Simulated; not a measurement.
Isolated molecules relaxed with PBE0-D4/def2-TZVP; ΔE leaves out vibrations. CCSD(T)/CBS is the MP2 limit (def2-TZVPP, def2-QZVPP) plus CCSD(T) − MP2 in def2-TZVPP, frozen cores. This one scheme is used for every species. DFT in def2-TZVPP. For Ge outer-core shells are correlated without core-valence functions, which leaves a few kJ/mol of doubt a bond. Scalar relativity is left out up to krypton. One conformer a species, not always the lowest.

Reaction (formal exchange of groups at the Al–C bond): `[OH][AlH][CH2][GeH3]` + `CC=O` → `O=[CH][AlH][OH]` + `C[CH2][GeH3]`

```tsv
level	ΔE (kcal/mol)
r2SCAN	19.3
CCSD(T)/def2-TZVPP	17.4
```

(1) What does CCSD(T)/CBS give? (An estimate is asked.)

Largest T1 diagnostic among the species: 0.015.

## Answers

(1) Computed: +17.4 kcal/mol. The listed levels differ from it by 1.9, 0.0 kcal/mol.

Leaving LDA and LC-ωPBE aside and taking each functional with its dispersion term where it has one, the values, not all of them listed here, spread over 3.9 kcal/mol, from BLYP-D4 to r2SCAN0-D4. LDA lies +1.9 kcal/mol from PBE without D4. From BLYP to BHLYP (50 % exact exchange), in def2-TZVPP and without D4, ΔE moves by +2.1 kcal/mol.

CCSD(T)/CBS has its own doubt, a few kJ/mol and more with outer-core shells, so smaller differences from it don't rank the levels.

Wall-clock times of runs on species here (7 to 11 atoms): BLYP-D4/def2-TZVPP single point (4 runs), 0.65 to 2 s each; PBE0-D4/def2-TZVP vibrational analysis (4 runs), 21 s to 2.1 min each. They ran on 2 to 4 threads of Arm Neoverse V1 or Arm Neoverse V2. The hosts were shared, so the times are rough. The program was a development build.
